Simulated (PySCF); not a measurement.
Several molecules and their computed UV-vis stick spectra, shuffled. The calculation used TDDFT PBE0/def2-SVPD, vertical, gas phase, core orbitals frozen in the response in PySCF. Geometries: GFN2-xTB; one conformer of each isolated species. Triplets are in the Tamm–Dancoff approximation.

A. `C1=CCOC1`
B. `FCCCSCC`
C. `CCS[C@@H](C)OC`
D. `C=C[C@@H]1CO1`
E. `O=CC1CC1`

Lowest singlet levels (six at most, fewer where fewer were computed) with oscillator strengths:

1. 280 nm (f 0.000); 173 nm (f 0.105); 168 nm (f 0.002); 167 nm (f 0.087); 166 nm (f 0.147); 158 nm (f 0.022); T1 3.80 eV
2. 230 nm (f 0.001); 205 nm (f 0.040); 195 nm (f 0.006); 188 nm (f 0.010); 182 nm (f 0.003); 177 nm (f 0.046); T1 4.97 eV
3. 207 nm (f 0.075); 193 nm (f 0.004); 172 nm (f 0.000); 167 nm (f 0.027); 163 nm (f 0.018); 157 nm (f 0.189); T1 4.30 eV
4. 188 nm (f 0.056); 177 nm (f 0.404); 168 nm (f 0.057); 162 nm (f 0.010); 159 nm (f 0.003); 153 nm (f 0.018); T1 4.28 eV
5. 225 nm (f 0.000); 209 nm (f 0.032); 200 nm (f 0.016); 190 nm (f 0.013); 184 nm (f 0.007); 174 nm (f 0.004); T1 5.08 eV

Problem. Which spectrum belongs to which structure?

Solution. 1 = E, 2 = C, 3 = A, 4 = D, 5 = B.
- A: S1 at 6.00 eV, HOMO→LUMO (92%); Löwdin shares by element: HOMO carbon 37% or more, oxygen 28% (atoms not listed hold the other 35%); LUMO carbon 69% or more, hydrogen 12% or more (atoms not listed hold the other 20%); HOMO -6.80 and LUMO 0.27 eV; point group C2v, 1 of its 6 listed states under f = 0.0005.
- B: S1 at 5.51 eV, HOMO→LUMO (56%), HOMO→LUMO+1 (33%); Löwdin shares by element: HOMO sulfur 70%, carbon 17% or more; LUMO sulfur 29%, carbon 28% or more (atoms not listed hold the other 43%); HOMO -6.34 and LUMO 0.55 eV.
- C: S1 at 5.39 eV, HOMO→LUMO (89%); Löwdin shares by element: HOMO sulfur 69%, carbon 15% or more (atoms not listed hold the other 16%); LUMO sulfur 43%, carbon 25% or more (atoms not listed hold the other 32%); HOMO -6.36 and LUMO 0.53 eV.
- D: S1 at 6.59 eV, HOMO-1→LUMO (75%), HOMO→LUMO (23%); Löwdin shares by element: HOMO carbon 66% or more, oxygen 14% (atoms not listed hold the other 19%); LUMO carbon 67% or more, hydrogen 11% or more (atoms not listed hold the other 22%); HOMO -7.50 and LUMO -0.13 eV.
- E: S1 at 4.43 eV, HOMO→LUMO (98%); S1 has the pattern of n→π* at C=O; HOMO -7.46 and LUMO -0.70 eV; point group Cs, 1 of its 6 listed states under f = 0.0005.
B and C have S1 within 0.12 eV of each other; their strongest listed levels stand at 5.92 eV (f 0.032) and 7.00 eV (f 0.046).

Timing: 5 timed runs behind this (TDDFT PBE0/def2-SVPD; inputs of 11 to 19 atoms) took 12 to 47 s of wall time each (median 34 s), on one thread of Arm Neoverse V2 or Intel Xeon Platinum 8559C (where recorded). Some hosts were shared with other jobs.
